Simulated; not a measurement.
Isoelectronic series with 52 electrons, each ion in its NIST ground configuration. Calculated with a radial shooting solver on a logarithmic mesh with Libxc functionals: scalar-relativistic Kohn-Sham, PBEsol, spin-polarised, spherical densities, finite nucleus; open shells are filled with parallel spins first (spin-orbit coupling, left out, can overturn this in heavy ions); Fermi nuclear charge, rms radius of each element as measured or else 0.836 A^(1/3) + 0.57 fm. Total energies (hartree) and mean radii <r> (bohr) (* marks an orbital that is empty in some or all of the ions):

| ion | configuration | E (hartree) | 4f down* | 5s down* | 5s up* | 4f up | 4d down |
|---|---|---|---|---|---|---|---|
| Ho15+ | [Kr] 4d10 4f4 5s2 | -12537.0606 | 0.5947 | 1.030 | 1.025 | 0.5916 | 0.5627 |
| Yb18+ | [Kr] 4d10 4f6 | -13936.1295 | 0.5445 | 0.9487 | 0.9434 | 0.5414 | 0.5252 |
| Ta21+ | [Kr] 4d10 4f6 | -15421.8989 | 0.4911 | 0.8684 | 0.8642 | 0.4885 | 0.4866 |
| Os24+ | [Kr] 4d10 4f6 | -16996.9765 | 0.4485 | 0.8006 | 0.7971 | 0.4464 | 0.4532 |
| Au27+ | [Kr] 4d10 4f6 | -18664.0395 | 0.4135 | 0.7423 | 0.7394 | 0.4117 | 0.4241 |
| Pb30+ | [Kr] 4d10 4f6 | -20425.9363 | 0.3840 | 0.6916 | 0.6892 | 0.3825 | 0.3986 |
| At33+ | [Kr] 4d10 4f6 | -22286.0473 | 0.3588 | 0.6469 | 0.6448 | 0.3575 | 0.3759 |
| Ra36+ | [Kr] 4d10 4f6 | -24247.6078 | 0.3369 | 0.6072 | 0.6054 | 0.3357 | 0.3556 |
| Pa39+ | [Kr] 4d10 4f6 | -26315.7384 | 0.3177 | 0.5716 | 0.5700 | 0.3166 | 0.3374 |
| Pu42+ | [Kr] 4d10 4f6 | -28493.5860 | 0.3006 | 0.5394 | 0.5381 | 0.2997 | 0.3210 |
| Bk45+ | [Kr] 4d10 4f6 | -30788.8755 | 0.2854 | 0.5101 | 0.5089 | 0.2846 | 0.3060 |
| Fm48+ | [Kr] 4d10 4f6 | -33205.3633 | 0.2717 | 0.4833 | 0.4822 | 0.2709 | 0.2923 |

Time and hardware: 12 timed runs behind this took 0.27 to 0.31 s of wall time each (median 0.28 s), on one thread (processor not recorded).
